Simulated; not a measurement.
Input (RPA@PBE/def2-QZVPP):
A basis named .json is the Basis Set Exchange file of that set.

Input:
```yaml
crystal:
  periodic: [false, false, false]
  atoms:
    - {symbol: Ir, position_ang: [-0.00005197, 0.00280108, 0.01877456]}
    - {symbol: O, position_ang: [1.69477546, -0.01726923, -0.08509689]}
    - {symbol: O, position_ang: [-1.69427528, -0.00969118, -0.09560824]}
basis:
  gaussian:
    orbitals: def2-QZVPP.json
hamiltonian:
  xc: pbe
magnetization: {spin_polarized: true, initial_magnetization: 1}
correlation: {method: rpa, electrons: outside_noble_gas}
```

End of the output:

```
integrals: 0.37 GiB planned
1319 factors; integrals over basis functions are off by at most 7.5e-4 eV
mean field: 0.95 GiB planned
mean field evaluation 1: about -6919.1984 eV, gradient 6.3e1 eV
mean field evaluation 2: about -6919.2005 eV, gradient 6.3e1 eV
mean field evaluation 4: about -6931.0264 eV, gradient 1.8e1 eV
mean field evaluation 8: about -6932.1833 eV, gradient 3.6e-1 eV
mean field evaluation 16: about -6932.1837 eV, gradient 5.3e-4 eV
mean field evaluation 32: about -6929.8551 eV, gradient 5.5e-5 eV
mean field evaluation 64: about -6930.0665 eV, gradient 2.5e0 eV
mean field evaluation 96: about -6932.1824 eV, gradient 9.8e-2 eV
mean field evaluation 128: about -6901.5428 eV, gradient 2.9e1 eV
mean field -6932.18373860 eV, -254.7530535908 hartree, gradient 2.4e-6 eV, S^2 0.751859; 9 other end points of the search recorded, 0 dependent functions left out
6 core orbitals not correlated
reference -6886.59188463 eV, -253.0775838604 hartree; 11, 10 occupied and 185, 186 virtual orbitals, 1319 factors
Total energy: -6922.51087342 eV, -254.3975823518 hartree
```

The spin state was set by rule; other spins were not relaxed.
